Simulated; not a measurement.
Reactions of CH$_{9}$FN$_{2}$OSi$_{2}$ (`CO[SiH](N)[SiH](N)F`).

Isolated molecules relaxed with PBE0-D4/def2-TZVP; ΔE leaves out vibrations. CCSD(T)/CBS is the MP2 limit (def2-TZVPP, def2-QZVPP) plus CCSD(T) − MP2 in def2-TZVPP, frozen cores. This one scheme is used for every species, atoms too. DFT in def2-TZVPP. Open shells (•) are unrestricted, without spin–orbit coupling. Spin–orbit coupling would lower the free atoms: a little for C, F, O, Si. One conformer a species, not always the lowest.

| reaction | CCSD(T)/CBS(def2) (kcal/mol) |
| --- | --- |
| `CO[Si@@H](N)[Si@H](N)F` → C• + F• + 9 H• + 2 N• + O• + 2 Si• | 1411.7 |
| `CO[Si@@H](N)[Si@H](N)F` + H–F → `CO[SiH](N)F` + `N[SiH2]F` | -42.3 |
| `CO[Si@@H](N)[Si@H](N)F` + `N[SiH](O)F` → `N[Si@@H](F)O[Si@@H](N)F` + `CO[SiH2]N` | ? |
| `CO[Si@@H](N)[Si@H](N)F` + CH₃OH → `CO[Si@@H](N)[Si@@H](N)OC` + H–F | 12.4 |
| `CO[Si@@H](N)[Si@H](N)F` → `CO[SiH](N)F` + `N[SiH]` | 31.8 |
| `CO[Si@@H](N)[Si@H](N)F` + CH₄ → `C[Si@H](N)[Si@@H](N)F` + CH₃OH | 27.1 |
| `CO[Si@@H](N)[Si@H](N)F` + HCl → `N[Si@H](Cl)[Si@@H](N)F` + CH₃OH | ? |
| `CO[Si@@H](N)[Si@H](N)F` → `N[SiH2]F` + `CO[Si]N` | 26.1 |
| `CO[Si@@H](N)[Si@H](N)F` + H–F → `N[Si@H](F)[Si@@H](N)F` + CH₃OH | ? |
| `CO[Si@@H](N)[Si@H](N)F` → `CO[SiH2]N` + `N[Si]F` | 28.3 |

Q: Fill in the missing values. (Estimate.)

A: the program gave: `CO[Si@@H](N)[Si@H](N)F` + `N[SiH](O)F` → `N[Si@@H](F)O[Si@@H](N)F` + `CO[SiH2]N`: -35.7 kcal/mol; `CO[Si@@H](N)[Si@H](N)F` + HCl → `N[Si@H](Cl)[Si@@H](N)F` + CH₃OH: -1.6 kcal/mol; `CO[Si@@H](N)[Si@H](N)F` + H–F → `N[Si@H](F)[Si@@H](N)F` + CH₃OH: -9.5 kcal/mol.

Largest T1 diagnostic: 0.015, for `N[SiH]`.

Wall-clock times of runs on species here (2 to 20 atoms): PBE0-D4/def2-TZVPP single point (17 runs), 0.15 to 19 s each on 2 to 4 threads, plus one NVIDIA H100 GPU for 5 of the runs; PBE0-D4/def2-TZVP vibrational analysis (11 runs), 1.2 s to 3.7 min each on 2 to 4 threads, plus one NVIDIA H100 GPU for one of the runs. They ran on AMD EPYC 7R13 or Arm Neoverse V2 (where recorded). Some hosts and some GPUs were shared, so the times are rough. The program was a development build.
